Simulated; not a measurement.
The numbers below are computed, except where a source is named.
All-electron atom: Tm3+ in [Xe] 4f12 (the NIST ground configuration).

Code: a radial shooting solver on a logarithmic mesh with Libxc functionals. Model: Dirac Kohn-Sham, Wu-Cohen GGA, spin-unpolarised, spherical densities, point nucleus; open shells fill j = l - 1/2 first.

Energy parts (hartree):
| part | energy |
|---|---|
| total | -13579.5122 |
| kinetic | 15039.9969 |
| electron-nucleus | -33586.0361 |
| Hartree | 5251.3485 |
| exchange-correlation | -284.8215 |

Orbitals (lengths in bohr, moments of r in powers of bohr; <r^-3> diverges for s and p1/2; r(90%) holds 90 % of the orbital's charge):
orbital,occ.,eigenvalue (hartree),<r^4>,<r^-3>,<r^2>,r(90%),small-component weight
1s1/2,2,-2177.273,8.079e-07,-,0.0005485,0.0363,6.69e-02
2s1/2,2,-368.1357,0.0001243,-,0.008457,0.131,1.50e-02
2p1/2,2,-350.9623,0.00007589,-,0.006089,0.116,1.50e-02
2p3/2,4,-314.9365,0.0001047,12820,0.007305,0.126,1.38e-02
3s1/2,2,-83.69742,0.004696,-,0.05573,0.324,4.84e-03
3p1/2,2,-76.13922,0.004202,-,0.05149,0.316,4.78e-03
3p3/2,4,-68.53384,0.005337,2813,0.05829,0.335,4.42e-03
3d3/2,4,-55.63102,0.003729,480.2,0.04578,0.308,4.31e-03
3d5/2,6,-53.96921,0.004014,417.9,0.04766,0.313,4.20e-03
4s1/2,2,-17.47606,0.1139,-,0.2796,0.715,1.56e-03
4p1/2,2,-14.43617,0.1272,-,0.2914,0.736,1.48e-03
4p3/2,4,-12.71379,0.1622,637.2,0.3290,0.782,1.34e-03
4d3/2,4,-7.70997,0.2225,93.53,0.3692,0.848,1.16e-03
4d5/2,6,-7.39594,0.2408,79.91,0.3840,0.865,1.12e-03
4f5/2,6,-1.33708,1.398,12.44,0.7184,1.27,7.08e-04
4f7/2,6,-1.29029,1.525,11.88,0.7465,1.30,6.91e-04
5s1/2,2,-3.07857,3.974,-,1.640,1.74,3.27e-04
5p1/2,2,-2.23163,6.391,-,2.044,1.96,2.62e-04
5p3/2,4,-2.00107,8.442,84.04,2.349,2.10,2.29e-04
5d3/2,0,-0.92988,38.15,6.202,4.781,3.09,1.12e-04
5d5/2,0,-0.90955,41.27,5.248,4.981,3.15,1.07e-04
6s1/2,0,-0.87381,129.5,-,9.555,4.16,6.50e-05
6p1/2,0,-0.67892,232.9,-,12.77,4.82,5.08e-05
6p3/2,0,-0.64126,283.2,14.20,14.11,5.06,4.72e-05

The highest occupied level is 4f7/2 at -35.111 eV. Summed over all electrons, <r^2> = 32.77 bohr^2, which gives a Langevin (diamagnetic) susceptibility term of -26 x 10^-6 cm^3/mol.

The calculation behind this took 0.22 s of wall time on one thread (processor not recorded).
